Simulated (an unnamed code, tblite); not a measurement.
Cost and result up the ladder for [closo-2,10-CNB8]+ (CH₁₀B₈N⁺) (20 atoms). Charge 1, multiplicity 1. Geometry: r2SCAN-D4/def2-SVP.

Cartesian coordinates in Å:
```
B -0.0215 -0.9469 -1.2039
C 0.7297 -0.2902 1.0783
B -0.6336 -1.2553 0.5124
B -1.4344 -0.0495 -0.5332
B 0.0143 0.8547 -1.2702
B -0.8508 0.3498 1.1886
B 0.9913 -1.5517 0.0449
B 0.6503 1.2867 0.4249
N -0.8550 1.3495 -0.0252
B 1.4021 0.0151 -0.5232
H -0.1510 -1.5659 -2.2177
H 1.2644 -0.3707 2.0305
H -1.1624 -2.1344 1.1249
H -2.5613 -0.0583 -0.9152
H 0.0256 1.5562 -2.2314
H -1.4092 0.6517 2.1936
H 1.6800 -2.5018 0.2331
H 1.1612 2.2559 0.8859
H -1.3985 2.2173 -0.0288
H 2.5586 0.1879 -0.7682
```

The unnamed code on 6 threads of Intel Xeon on a shared host; xTB runs through tblite on one thread. Times are rough, summed over both states, and most runs start from the orbitals of an earlier one. PBE0-D4/def2-TZVP serves as the yardstick here, not as an exact answer. The other state is a triplet.

The xTB rows come from tblite.

xTB has no spin-polarisation term.

```tsv
level	functions	vertical triplet (eV)	difference from PBE0-D4/def2-TZVP (eV)
GFN2-xTB	50	4.15	-0.77
PBE-D4/def2-TZVP (with forces)	370	4.71	-0.20
r2SCAN-D4/def2-TZVP	370	4.75	-0.16
GFN1-xTB	60	4.46	-0.45
PBE0-D4/def2-TZVP	370	4.91	0.00
```

(1) Estimate how long each takes.

Answers

(1) PBE-D4/def2-TZVP (with forces) 39 s; r2SCAN-D4/def2-TZVP 49 s; PBE0-D4/def2-TZVP 87 s. On shared hardware such times vary by a factor of up to 3.

Run times (inputs of 20 atoms; wall time, on Intel Xeon at 2.5 GHz), for example: PBE0-D4/def2-TZVP single point in the unnamed code (2 runs), 15 to 72 s each on 6 threads. The times give a sense of scale. The machines were shared, so the times are rough. The unnamed code was a development build.
